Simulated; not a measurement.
Coulomb parameter of the 5f shell of the neptunium ion Np+ in the model configuration [Rn] 5f4 6d1 7s1, as a second difference U = [E(n + 0.25) + E(n - 0.25) - 2 E(n)] / (0.25)^2 with all orbitals relaxed. "Bare": the charge of the atom changes with n. "Screened": the 6d shell takes up the change at fixed total charge, which measures U(5f,5f) + U(6d,6d) - 2 U(5f,6d). Method: scalar-relativistic Kohn-Sham, SCAN, spin-unpolarised, spherical densities, finite nucleus; meta-GGA in the generalised Kohn-Sham scheme; Fermi nuclear charge, rms radius 5.7436 fm; computed with a radial shooting solver on a logarithmic mesh with Libxc functionals. Estimate both.

Answer. U(bare) = 11.202 eV, U(screened by 6d) = 2.163 eV, against the Slater integral F0(5f,5f) = 17.887 eV with frozen orbitals.

Time and hardware: 5 timed runs behind this needed 0.15 to 0.17 s of wall time each (median 0.16 s), on one thread (processor not recorded).
